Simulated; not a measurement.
The gradient vanishes at this geometry of [I3Si]+.

```xyz
4

I     -1.9206    -1.3458    -0.0070
Si     0.0000     0.0000     0.0001
I      2.1248    -0.9889    -0.0809
I     -0.2042     2.3347     0.0879
```
Charge +1, spin multiplicity 1.

Task: Minimum or saddle, according to r2SCAN/def2-TZVP with def2 ECPs, unrestricted?

Result: Minimum. Harmonic wavenumbers (cm⁻¹): 79, 79, 163, 187, 497, 498. No other multiplicity that converged ends lower. At this point <S²> = 0.00. Spin–orbit coupling is left out, which matters for heavy atoms.
